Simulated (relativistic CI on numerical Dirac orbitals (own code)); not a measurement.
**Radial parameters of Ra XXIX**

Calculated at this level of theory: Dirac-Coulomb-Breit CI, orbitals from a KLI potential per configuration, model QED (radiative potential, 1s self-energy scaled to tabulated hydrogen-like ionisation energies), unscaled Slater integrals (own radial code, finite nucleus).

Slater integrals F^k, G^k are unscaled and averaged over j, outside the closed core [Kr]; ζ comes from projecting the Hamiltonian with its Breit term on Σ l·s of the shell.

- 4d10.4f13.5s: ζ(4f) = 19389, G^3(4f,5s) = 42189 cm⁻¹; <r>(4f) = 0.3661, <r^2>(4f) = 0.1552, <r>(5s) = 0.6575, <r^2>(5s) = 0.4816 (bohr units).
- 4d10.4f12.5s2: F^2(4f,4f) = 285220, F^4(4f,4f) = 184910, F^6(4f,4f) = 134880, ζ(4f) = 19775 cm⁻¹; <r>(4f) = 0.3632, <r^2>(4f) = 0.1526 (bohr units).
- 4d10.4f13.5p: ζ(4f) = 19445, F^2(4f,5p) = 114630, G^2(4f,5p) = 36016, G^4(4f,5p) = 33630, ζ(5p) = 297430 cm⁻¹; <r>(4f) = 0.3659, <r^2>(4f) = 0.155, <r>(5p) = 0.7056, <r^2>(5p) = 0.5567 (bohr units).

Averages of the first 10 configurations, taken without configuration mixing, which lowers the lowest level and can move excited configurations by several eV; other configurations of the list can lie among them:

| Configuration | Parity | States | Average energy above the lowest level (eV) |
| --- | --- | --- | --- |
| 4d10.4f14 | even | 1 | 0.2 |
| 4d10.4f13.5s | odd | 28 | 112.0 |
| 4d10.4f12.5s2 | even | 91 | 234.9 |
| 4d10.4f13.5p | even | 84 | 209.6 |
| 4d10.4f12.5s.5p | odd | 1092 | 329.3 |
| 4d10.4f12.5p2 | even | 1365 | 430.4 |
| 4d10.4f12.5s.5d | even | 1820 | 452.4 |
| 4d10.4f13.5d | odd | 140 | 329.7 |
| 4d10.4f12.5p.5d | odd | 5460 | 550.7 |
| 4d9.4f13.5s2 | odd | 140 | 570.6 |

The run behind this needed 1.6 s of wall time on one thread (processor not recorded).
